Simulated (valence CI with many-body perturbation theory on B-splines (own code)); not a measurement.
Lr⁹⁷⁺: electric-dipole lines

Level of theory: relativistic CI+MBPT: four valence electrons over a frozen Dirac-Fock core [He], radial functions for each j: 11 s, 11 p, 9 d, 7 f, 5 g, 2 h, 1 i, with the one-electron correlation potential Σ1 (screened to all orders), the two-electron term Σ2, the three-electron term Σ3, Breit, model QED; selected single and double excitations, second order for the rest (own B-spline code, finite nucleus).

The last digits are not significant, and no measured levels were compared; by estimate large intervals hold to a few tenths of a per cent, small ones and those within an open d or f shell to about a per cent. Among the levels kept, up to 260 cm⁻¹ of a level comes from second order outside the variational space, and about a tenth of that is noise between levels of different J, which matters for small intervals.

Lines 51 to 100 of 296 in falling wavelength, among levels below 32994 eV, chosen from the strongest by gf and those to the six lowest levels. Wavelengths and rates use the calculated energies. Electric multipoles are in the length gauge, E1 and E2 with the static RPA response of the core. Weak lines are less certain than strong ones. Lines between different terms over intervals too small for the method are left out, as are lines whose strength nearly cancels. The highest levels of a list are the least certain.

Levels are named by their leading jj configuration (3d3/2^4 stands for four electrons in 3d with j = 3/2), which in mixed levels can hold well under half, so a name can repeat and another be missing. Letters in brackets count levels of one name in rising energy.

```csv
λ vac (nm),Upper,Lower,A (s⁻¹),log gf,Branch %
0.5439,(2s^2 2p1/2 3p3/2) J=2,(2s^2 2p1/2 3s) J=1,5.36e+13,0.08,69.1
0.5434,(2s 2p1/2^2 3p3/2) J=2,(2s 2p1/2^2 3s) J=1,5.22e+13,0.06,18.1
0.5433,(2s^2 2p1/2 3p3/2) J=1,(2s^2 2p1/2 3s) J=1,1.83e+13,-0.61,26.8
0.5427,(2s^2 2p1/2 3p3/2) J=1,(2s^2 2p1/2 3s) J=0,3.63e+13,-0.32,53.2
0.5397,(2s 2p1/2^2 3p3/2) J=1,(2s 2p1/2^2 3s) J=1,1.87e+13,-0.61,1.3
0.5244,(2s^2 2p1/2 3d5/2) J=2,(2s 2p1/2^2 3s) J=1,1.88e+12,-1.41,0.0
0.2152,(2s^2 2p1/2 4p1/2) J=1,(2s^2 2p1/2 3d3/2) J=1,2.33e+13,-1.31,4.3
0.2145,(2s 2p1/2^2 4p1/2) J=1,(2s 2p1/2^2 3d3/2) J=2,1.11e+14,-0.64,7.3
0.2144,(2s 2p1/2^2 4p1/2) J=0,(2s 2p1/2^2 3d3/2) J=1,1.35e+14,-1.03,23.7
0.2143,(2s 2p1/2^2 4p1/2) J=1,(2s 2p1/2^2 3d3/2) J=1,2.27e+13,-1.33,1.5
0.2142,(2s^2 2p1/2 4p1/2) J=0,(2s^2 2p1/2 3d3/2) J=1,1.31e+14,-1.05,24.4
0.2142,(2s^2 2p1/2 4p1/2) J=1,(2s^2 2p1/2 3d3/2) J=2,1.12e+14,-0.63,20.5
0.2134,(2s 2p1/2^2 4s) J=1,(2s 2p1/2^2 3p3/2) J=1,6.03e+13,-0.91,7.1
0.2129,(2s 2p1/2^2 4s) J=1,(2s 2p1/2^2 3p3/2) J=2,2.91e+14,-0.23,34.2
0.2128,(2s^2 2p1/2 4s) J=0,(2s^2 2p1/2 3p3/2) J=1,3.64e+14,-0.61,45.9
0.2128,(2s^2 2p1/2 4s) J=1,(2s^2 2p1/2 3p3/2) J=1,6.02e+13,-0.91,7.0
0.2127,(2s 2p1/2^2 4s) J=0,(2s 2p1/2^2 3p3/2) J=1,3.64e+14,-0.61,39.2
0.2127,(2s^2 2p1/2 4s) J=1,(2s^2 2p1/2 3p3/2) J=2,3.04e+14,-0.21,35.4
0.2005,(2s^2 2p1/2 4p3/2) J=1,(2s^2 2p1/2 3d5/2) J=2,5.29e+13,-1.02,27.8
0.2004,(2s^2 2p1/2 4p3/2) J=2,(2s^2 2p1/2 3d5/2) J=3,4.96e+13,-0.83,25.6
0.1902,(2s^2 2p3/2^2) J=2,(2s 2p1/2^2 2p3/2) J=1,1.54e+12,-2.38,24.6
0.1872,(2s^2 2p3/2^2) J=0,(2s 2p1/2^2 2p3/2) J=1,3.30e+12,-2.76,50.8
0.1861,(2s^2 2p3/2^2) J=2,(2s 2p1/2^2 2p3/2) J=2,1.63e+12,-2.37,26.1
0.1635,(2s 2p1/2 2p3/2^2) J=2 [a],(2s^2 2p1/2 2p3/2) J=2,1.59e+12,-2.50,1.4
0.1632,(2s 2p1/2 2p3/2^2) J=2 [a],(2s^2 2p1/2 2p3/2) J=1,1.07e+14,-0.67,96.1
0.1626,(2s 2p1/2 2p3/2^2) J=3,(2s^2 2p1/2 2p3/2) J=2,1.05e+14,-0.54,99.4
0.1626,(2s 2p1/2 2p3/2 3s) J=1 [a],(2s^2 2p1/2 3s) J=0,3.12e+13,-1.43,1.7
0.1619,(2s 2p1/2 2p3/2 3s) J=2 [b],(2s^2 2p1/2 3s) J=1,2.99e+13,-1.23,1.7
0.1613,(2p1/2^2 2p3/2^2) J=2,(2s 2p1/2^2 2p3/2) J=1,3.18e+14,-0.21,48.6
0.1610,(2s 2p3/2^3) J=2,(2s^2 2p3/2^2) J=2,3.28e+14,-0.20,98.1
0.1610,(2p1/2 2p3/2^3) J=1,(2s 2p1/2 2p3/2^2) J=1 [b],1.16e+14,-0.87,11.6
0.1608,(2p1/2 2p3/2^3) J=1,(2s 2p1/2 2p3/2^2) J=2 [b],9.07e+13,-0.98,9.0
0.1608,(2p1/2 2p3/2^3) J=1,(2s 2p1/2 2p3/2^2) J=1 [a],4.85e+14,-0.25,48.2
0.1608,(2s 2p1/2 2p3/2 3p1/2) J=2 [b],(2s^2 2p1/2 3p1/2) J=1,2.36e+13,-1.34,1.2
0.1607,(2p1/2 2p3/2^3) J=2,(2s 2p1/2 2p3/2^2) J=1 [b],1.27e+14,-0.61,12.7
0.1605,(2p1/2^2 2p3/2 3s) J=1,(2s 2p1/2^2 3s) J=0,2.35e+14,-0.56,12.0
0.1605,(2p1/2 2p3/2^3) J=2,(2s 2p1/2 2p3/2^2) J=2 [b],6.03e+14,0.07,60.7
0.1605,(2p1/2 2p3/2^3) J=2,(2s 2p1/2 2p3/2^2) J=1 [a],9.55e+13,-0.73,9.6
0.1603,(2s 2p3/2^3) J=1,(2s^2 2p3/2^2) J=0,2.16e+14,-0.60,26.9
0.1601,(2p3/2^4) J=0,(2s 2p3/2^3) J=1,1.33e+15,-0.29,99.4
0.1601,(2p1/2 2p3/2^3) J=1,(2s 2p1/2 2p3/2^2) J=0,1.09e+14,-0.90,10.8
0.1599,(2s 2p1/2 2p3/2 3p1/2) J=1 [b],(2s^2 2p1/2 3p1/2) J=1,4.66e+14,-0.27,17.0
0.1599,(2s 2p1/2 2p3/2 3p1/2) J=2 [c],(2s^2 2p1/2 3p1/2) J=1,4.17e+14,-0.10,24.6
0.1599,(2p1/2^2 2p3/2 3p1/2) J=1,(2s 2p1/2^2 3p1/2) J=0,2.28e+14,-0.58,5.5
0.1599,(2s 2p1/2 2p3/2 3p1/2) J=0,(2s^2 2p1/2 3p1/2) J=1,4.79e+14,-0.74,15.9
0.1599,(2s 2p1/2 2p3/2 3s) J=1 [b],(2s^2 2p1/2 3s) J=1,3.38e+14,-0.41,14.7
0.1598,(2s 2p1/2 2p3/2 3p1/2) J=1 [c],(2s^2 2p1/2 3p1/2) J=0,4.54e+14,-0.28,20.8
0.1598,(2s 2p1/2 2p3/2 3s) J=1 [b],(2s^2 2p1/2 3s) J=0,1.22e+14,-0.85,5.3
0.1598,(2s 2p1/2 2p3/2 3s) J=0,(2s^2 2p1/2 3s) J=1,4.75e+14,-0.74,20.2
0.1598,(2p1/2^2 2p3/2 3p1/2) J=2,(2s 2p1/2^2 3p1/2) J=1,3.30e+14,-0.20,8.2
```

Timing: the calculation behind this took 2.9 min (wall time) on one thread of Arm Neoverse V1. The host was shared with other jobs.
